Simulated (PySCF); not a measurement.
Isomers of C7H13OP, mass 144.070 u with the commonest isotopes. Level of theory: PBE0/pcSseg-1 in PySCF (dipole) on a GFN2-xTB geometry, gas phase. One conformer each, none proved a minimum here; rigid rotors.

Question: Order these by rotational constant C, largest first.
A. `[CH:1]#[C:2][CH2:3][P@@H:4](=[O:5])[C:6]([CH3:7])([CH3:8])[CH3:9]` with C2–C3–P4–O5 161°
B. `[CH2:1]=[C:2]([CH3:3])[P@@:4]1(=[O:5])[CH2:6][C@@H:7]1[CH2:8][CH3:9]` with C1–C2–P4–O5 -177°, C6–C7–C8–C9 73°
C. `[CH2:1]=[P@@:2]1([CH3:3])[CH:4]=[C:5]([O:6][CH3:7])[CH2:8][CH2:9]1` with C4–C5–O6–C7 -1°, C1–P2–C4–C5 153°, C4–C5–C8–C9 -16°, C5–C8–C9–P2 24°, C1–P2–C9–C8 -143°

Answer: A (853.6 MHz), C (796.6 MHz), B (720.3 MHz).

Question: Order these by rotational constant B, largest first.
A. `[CH:1]#[C:2][CH2:3][P@@H:4](=[O:5])[C:6]([CH3:7])([CH3:8])[CH3:9]` with C2–C3–P4–O5 161°
B. `[CH2:1]=[CH:2][P@@H:3](=[O:4])[CH:5]1[CH2:6][CH2:7][CH2:8][CH2:9]1` with C1–C2–P3–O4 -2°, C2–P3–C5–C6 -167°, P3–C5–C6–C7 -77°, C5–C6–C7–C8 -40°, C6–C7–C8–C9 25°, C7–C8–C9–C5 1°
C. `[CH2:1]=[C:2]([CH3:3])[P@@:4]1(=[O:5])[CH2:6][C@@H:7]1[CH2:8][CH3:9]` with C1–C2–P4–O5 -177°, C6–C7–C8–C9 73°
D. `[CH3:1][CH2:2][C:3]1=[C:4]([O:5][CH3:6])[CH2:7][PH:8][CH2:9]1` with C1–C2–C3–C4 107°, C3–C4–O5–C6 171°, C3–C4–C7–P8 -16°, C4–C7–P8–C9 21°, C7–P8–C9–C3 -22°, C2–C3–C9–P8 -166°
E. `[CH2:1]=[P@@:2]1([CH3:3])[CH:4]=[C:5]([O:6][CH3:7])[CH2:8][CH2:9]1` with C4–C5–O6–C7 -1°, C1–P2–C4–C5 153°, C4–C5–C8–C9 -16°, C5–C8–C9–P2 24°, C1–P2–C9–C8 -143°

Answer: D (1295 MHz), A (1092 MHz), B (931.1 MHz), E (900.6 MHz), C (828.7 MHz).

Question: Order these by out-of-plane moment Σ m c² = (Ia + Ib − Ic)/2, largest first.
A. `[CH2:1]=[C:2]([CH3:3])[P@@:4]1(=[O:5])[CH2:6][C@@H:7]1[CH2:8][CH3:9]` with C1–C2–P4–O5 -177°, C6–C7–C8–C9 73°
B. `[CH:1]#[C:2][CH2:3][P@@H:4](=[O:5])[C:6]([CH3:7])([CH3:8])[CH3:9]` with C2–C3–P4–O5 161°
C. `[CH2:1]=[P@@:2]1([CH3:3])[CH:4]=[C:5]([O:6][CH3:7])[CH2:8][CH2:9]1` with C4–C5–O6–C7 -1°, C1–P2–C4–C5 153°, C4–C5–C8–C9 -16°, C5–C8–C9–P2 24°, C1–P2–C9–C8 -143°
D. `[CH3:1][CH2:2][C:3]1=[C:4]([O:5][CH3:6])[CH2:7][PH:8][CH2:9]1` with C1–C2–C3–C4 107°, C3–C4–O5–C6 171°, C3–C4–C7–P8 -16°, C4–C7–P8–C9 21°, C7–P8–C9–C3 -22°, C2–C3–C9–P8 -166°

Answer: B (69.68 u·Å²), C (66.35 u·Å²), A (45.12 u·Å²), D (24.06 u·Å²).

```tsv
SMILES	point group	Ia (u·Å²)	Ib (u·Å²)	Ic (u·Å²)	κ	μa (D)	μb (D)	μc (D)
C#CC[P@@H](=O)C(C)(C)C	C1	268.53	462.87	592.04	-0.54	1.16	3.32	0.09
C=[P@@]1(C)C=C(OC)CC1	C1	206.02	561.13	634.45	-0.87	2.62	1.81	1.10
C=C(C)[P@@]1(=O)C[C@@H]1CC	C1	182.01	609.84	701.60	-0.89	0.26	3.59	0.35
C=C[P@@H](=O)C1CCCC1	C1	177.04	542.76	629.57	-0.87	1.15	3.48	0.31
CCC1=C(OC)CPC1	C1	357.51	390.23	699.63	0.66	0.07	1.53	0.06
```

Timing: 5 timed runs behind this (PBE0/pcSseg-1 NMR shielding; inputs of 22 atoms) took 52 s to 3.3 min of wall time each (median 1.8 min), on one thread of Arm Neoverse N1 or Arm Neoverse V1 (where recorded). Some hosts were shared, so the times are rough.
